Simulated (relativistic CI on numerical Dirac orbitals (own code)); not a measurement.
## Calculated levels, Cf⁴⁰⁺

These numbers are calculated, not measured: Dirac-Coulomb-Breit CI, orbitals from a KLI potential per configuration, model QED (radiative potential, 1s self-energy scaled to tabulated hydrogen-like ionisation energies), unscaled Slater integrals (own radial code, finite nucleus).

CI space (outside the closed core [Ar] 3d10): 4s2 4p6 4d10 4f12, 4s2 4p6 4d9 4f13, 4s2 4p6 4d10 4f11 5s, 4s2 4p6 4d8 4f14, 4s2 4p6 4d10 4f10 5s2, 4s2 4p6 4d10 4f11 5p, 4s2 4p5 4d10 4f13, 4s2 4p6 4d10 4f10 5s 5p, 4s2 4p6 4d10 4f11 5d, 4s2 4p6 4d10 4f10 5p2, 4s2 4p6 4d10 4f10 5s 5d, 4s2 4p6 4d9 4f12 5s, 4s2 4p6 4d9 4f11 5s2, 4s 4p6 4d10 4f13, 4s2 4p4 4d10 4f14, 4s2 4p6 4d10 4f11 5f, 4s2 4p6 4d8 4f13 5s, 4s2 4p6 4d9 4f12 5p, 4s2 4p6 4d10 4f11 6s, 4s2 4p5 4d9 4f14, 4s2 4p6 4d10 4f11 5g, 4s2 4p6 4d10 4f11 6p, 4s2 4p6 4d8 4f13 5d, 4s2 4p6 4d10 4f11 6d, 4s2 4p5 4d10 4f12 5s, 4p6 4d10 4f14, 4s2 4p6 4d10 4f11 7s, 4s 4p6 4d9 4f14, 4s2 4p4 4d10 4f13 5s, 4s 4p6 4d10 4f12 5s, 4s 4p5 4d10 4f14, 4s 4p5 4d10 4f13 5s, 4p6 4d10 4f13 5s, 4s 4p6 4d10 4f12 6s. Levels of other configurations are missing.

The lowest level is 4s2 4p6 4d10 4f12 3H_6, with 94 % of that term; Hund's rules for 4s2 4p6 4d10 4f12 give 3H with J = 6, in agreement.

```csv
No.,Configuration,Term,J,E (cm⁻¹),%,Lifetime (s),jj configuration (%)
1,4s2 4p6 4d10 4f12,3H,6,0,94,,4f7/2^6 (98)
2,4s2 4p6 4d10 4f12,3F,4,13689,60,1.49e+04,4f7/2^6 (100)
3,4s2 4p6 4d10 4f12,1D,2,64604,53,8.18e+00,4f7/2^6 (97)
4,4s2 4p6 4d10 4f12,3H,5,133879,100,1.62e-05,4f5/2^5 4f7/2^7 (100)
5,4s2 4p6 4d10 4f12,3P,0,146655,63,2.37e-01,4f7/2^6 (96)
6,4s2 4p6 4d10 4f12,1G,4,150663,36,3.85e-05,4f5/2^5 4f7/2^7 (99)
7,4s2 4p6 4d10 4f12,3F,3,155317,100,2.07e-05,4f5/2^5 4f7/2^7 (100)
8,4s2 4p6 4d10 4f12,3P,2,201265,58,2.78e-05,4f5/2^5 4f7/2^7 (93)
9,4s2 4p6 4d10 4f12,1I,6,215579,94,5.92e-05,4f5/2^5 4f7/2^7 (98)
10,4s2 4p6 4d10 4f12,3P,1,232971,100,2.95e-05,4f5/2^5 4f7/2^7 (100)
11,4s2 4p6 4d10 4f12,3H,4,282034,69,1.11e-05,4f5/2^4 4f7/2^8 (99)
12,4s2 4p6 4d10 4f12,1D,2,328239,46,1.04e-05,4f5/2^4 4f7/2^8 (96)
13,4s2 4p6 4d10 4f12,1S,0,438429,63,5.88e-06,4f5/2^4 4f7/2^8 (96)
14,4f11(4I°) 5s,5I°,8,2162549,82,,4f7/2^5 5s (94)
15,4f11(4I°) 5s,3I°,7,2181441,56,2.96e-07,4f7/2^5 5s (95)
16,4f11(2G°) 5s,3G°,5,2205130,45,2.47e-07,4f7/2^5 5s (98)
17,4f11(4F°) 5s,3F°,4,2215446,24,1.02e-07,4f7/2^5 5s (98)
18,4f11(2H°) 5s,3H°,6,2219366,50,1.41e-07,4f7/2^5 5s (95)
19,4f11(2H°) 5s,1H°,5,2230800,27,7.95e-08,4f7/2^5 5s (94)
20,4f11(2P°) 5s,3P°,2,2231459,39,4.86e-08,4f7/2^5 5s (98)
21,4f11(2D°) 5s,3D°,1,2236878,40,2.26e-08,4f7/2^5 5s (99)
22,4f11(2D°) 5s,3D°,3,2276811,60,9.76e-08,4f7/2^5 5s (92)
23,4f11(2D°) 5s,3D°,2,2283323,33,1.93e-07,4f7/2^5 5s (91)
24,4f11(4I°) 5s,5I°,7,2298403,70,2.64e-06,4f5/2^5 4f7/2^6 5s (97)
25,4f11(2F°) 5s,3F°,4,2300142,45,3.48e-07,4f7/2^5 5s (89)
26,4f11(4I°) 5s,5I°,6,2305247,53,1.74e-06,4f5/2^5 4f7/2^6 5s (97)
27,4f11(2F°) 5s,3F°,3,2308766,27,6.86e-08,4f7/2^5 5s (90)
28,4f11(4F°) 5s,5F°,5,2335658,37,5.59e-07,4f5/2^5 4f7/2^6 5s (97)
29,4f11(2H°) 5s,3H°,4,2336251,32,2.68e-07,4f5/2^5 4f7/2^6 5s (97)
30,4f11(4G°) 5s,5G°,6,2344241,41,1.68e-06,4f5/2^5 4f7/2^6 5s (96)
31,4f11(4F°) 5s,5F°,4,2351650,31,2.67e-07,4f5/2^5 4f7/2^6 5s (97)
32,4f11(4S°) 5s,5S°,2,2352555,49,1.31e-07,4f5/2^5 4f7/2^6 5s (97)
33,4f11(4G°) 5s,5G°,5,2353204,29,2.77e-07,4f5/2^5 4f7/2^6 5s (93)
34,4f11(2G°) 5s,3G°,3,2353296,34,9.38e-08,4f5/2^5 4f7/2^6 5s (98)
35,4f11(2K°) 5s,3K°,8,2357012,64,,4f5/2^5 4f7/2^6 5s (91)
36,4f11(4S°) 5s,3S°,1,2362224,44,3.83e-08,4f5/2^5 4f7/2^6 5s (99)
37,4f11(2K°) 5s,3K°,7,2364278,35,1.51e-07,4f5/2^5 4f7/2^6 5s (94)
38,4f11(4G°) 5s,5G°,5,2371097,40,4.76e-07,4f5/2^5 4f7/2^6 5s (94)
39,4f11(4G°) 5s,3G°,4,2380128,34,1.44e-07,4f5/2^5 4f7/2^6 5s (96)
40,4f11(2D°) 5s,3D°,3,2380715,49,1.42e-07,4f5/2^5 4f7/2^6 5s (95)
41,4f11(2P°) 5s,3P°,0,2386736,78,4.62e-08,4f5/2^5 4f7/2^6 5s (99)
42,4f11(2D°) 5s,1D°,2,2387153,35,4.16e-08,4f5/2^5 4f7/2^6 5s (93)
43,4f11(2P°) 5s,3P°,1,2392820,49,5.23e-08,4f5/2^5 4f7/2^6 5s (99)
44,4f11(2I°) 5s,3I°,7,2398476,66,1.12e-07,4f5/2^5 4f7/2^6 5s (98)
45,4f11(2I°) 5s,3I°,6,2398501,50,7.74e-08,4f5/2^5 4f7/2^6 5s (97)
46,4f11(2I°) 5s,3I°,5,2408136,48,6.89e-08,4f5/2^5 4f7/2^6 5s (96)
47,4f11(2I°) 5s,1I°,6,2408304,42,5.74e-08,4f5/2^5 4f7/2^6 5s (96)
48,4f11(4D°) 5s,5D°,4,2409229,62,1.29e-06,4f5/2^5 4f7/2^6 5s (94)
49,4f11(4D°) 5s,5D°,2,2409436,32,3.50e-07,4f5/2^5 4f7/2^6 5s (96)
50,4f11(2L°) 5s,3L°,9,2411632,100,,4f5/2^5 4f7/2^6 5s (100)
51,4f11(2D°) 5s,3D°,1,2412458,58,6.76e-08,4f5/2^5 4f7/2^6 5s (94)
52,4f11(4D°) 5s,3D°,2,2415715,33,1.67e-07,4f5/2^5 4f7/2^6 5s (92)
53,4f11(4G°) 5s,3G°,3,2418668,21,3.89e-07,4f5/2^5 4f7/2^6 5s (96)
54,4f11(2L°) 5s,1L°,8,2418943,50,,4f5/2^5 4f7/2^6 5s (99)
55,4f11(4D°) 5s,3D°,3,2425285,56,1.43e-07,4f5/2^5 4f7/2^6 5s (89)
56,4f11(2H°) 5s,3H°,4,2450099,59,2.54e-07,4f5/2^5 4f7/2^6 5s (84)
57,4s2 4p6 4d10 4f11 5s,3G°,5,2452105,25,2.20e-07,4f5/2^5 4f7/2^6 5s (60)
58,4f11(4I°) 5s,3I°,6,2454202,34,1.04e-06,4f5/2^4 4f7/2^7 5s (96)
59,4f11(2H°) 5s,3H°,5,2455347,25,1.32e-07,4f5/2^4 4f7/2^7 5s (63)
60,4f11(4I°) 5s,5I°,4,2475263,33,2.23e-07,4f5/2^4 4f7/2^7 5s (84)
61,4f11(4I°) 5s,3I°,5,2479847,36,9.35e-07,4f5/2^4 4f7/2^7 5s (93)
62,4f11(2G°) 5s,3G°,3,2485430,70,1.80e-06,4f5/2^5 4f7/2^6 5s (56)
63,4f11(2G°) 5s,3G°,4,2490435,42,6.84e-07,4f5/2^5 4f7/2^6 5s (57)
64,4f11(4F°) 5s,5F°,2,2502899,35,1.18e-07,4f5/2^4 4f7/2^7 5s (94)
65,4f11(2D°) 5s,3D°,3,2505370,31,2.38e-07,4f5/2^4 4f7/2^7 5s (85)
66,4f11(4F°) 5s,5F°,1,2510735,32,6.73e-08,4f5/2^4 4f7/2^7 5s (95)
67,4f11(4F°) 5s,3F°,2,2512470,32,1.65e-07,4f5/2^4 4f7/2^7 5s (97)
68,4f11(2K°) 5s,3K°,6,2516862,54,1.50e-07,4f5/2^4 4f7/2^7 5s (95)
69,4f11(2I°) 5s,3I°,7,2517262,34,1.69e-06,4f5/2^4 4f7/2^7 5s (96)
70,4f11(2G°) 5s,3G°,3,2520066,64,7.10e-08,4f5/2^4 4f7/2^7 5s (73)
```

Energies count from the lowest computed level; ° marks odd parity; lifetimes are radiative, by E1, M1, E2, M2 decay to levels of this space only; some are left blank where a channel outside the calculation adds to the decay or the decay crosses a small, uncertain gap. Percentages are summed over parent terms; the parents shown are those of the largest component, closed shells are left out there. Filled j subshells are mostly left out of the jj labels.

The mean weight of the leading LS term, summed over parents, in these 70 levels is 50 %, and that of the leading jj configuration (from the same eigenvectors) 93 %, so jj coupling describes them better and the LS labels are nominal.

At this charge energies of transitions that change n are usually good to better than 1 %, and those within a shell (Δn = 0) to a few per cent. Terms inside the open d or f shell come out 10 to 20 % too wide with unscaled integrals.

LS names give the leading component of a level, which can be under half, so a name can repeat, a term be missing and a line seem to break the LS rules.

Cost: the run behind this took 29 s of wall time on one thread (processor not recorded).
